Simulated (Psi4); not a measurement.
Intended: copper atom (Cu), doublet, PBE0/def2-SV(P) run with Psi4.

Here is a job for Psi4.
```
memory 2 GB

molecule mol {
0 2
  Cu    0.000000    0.000000    0.000000
}

set basis def2-sv(p)
set reference uks
set e_conv df

energy('pbe0')
print_variables()
```

What the program printed (banner, timings and long lists left out):

```
Error: option E_CONV is not contained in the list of available options.

Error: option E_CONV is not contained in the list of available options.

Did you mean?

Did you mean?

Traceback (most recent call last):
  File "psi4", line 375, in <module>
  File "<string>", line 22, in <module>

RuntimeError:
Fatal Error: E_CONV is not a valid option.
The most recent 5 function calls were:

psi::PsiException::PsiException(std::__cxx11::basic_string<char, std::char_traits<char>, std::allocator<char> >, char const*, int)

Printing out the relevant lines from the Psithon --> Python processed input file:
      Cu    0.000000    0.000000    0.000000
    ""","mol")
    core.IO.set_default_namespace("mol")
    core.set_global_option("BASIS", "def2-sv(p)")
    core.set_global_option("REFERENCE", "uks")
--> core.set_global_option("E_CONV", "df")
    energy('pbe0')
    print_variables()

!----------------------------------------------------------------------------------!
!                                                                                  !
! Fatal Error: E_CONV is not a valid option.                                       !
! The most recent 5 function calls were:                                           !
! psi::PsiException::PsiException(std::__cxx11::basic_string<char,                 !
!     std::char_traits<char>, std::allocator<char> >, char const*, int)            !
!                                                                                  !
!----------------------------------------------------------------------------------!
```

Problem. What went wrong, and how is it mended?

Solution. An option was typed that Psi4 doesn't have. The program stops before any SCF cycle: `Fatal Error: E_CONV is not a valid option.`. Mend: drop it, or use the name from the manual with a value that fits.
```diff
 set reference uks
-set e_conv df
```
The mended run converges to -1639.98898 Eh.
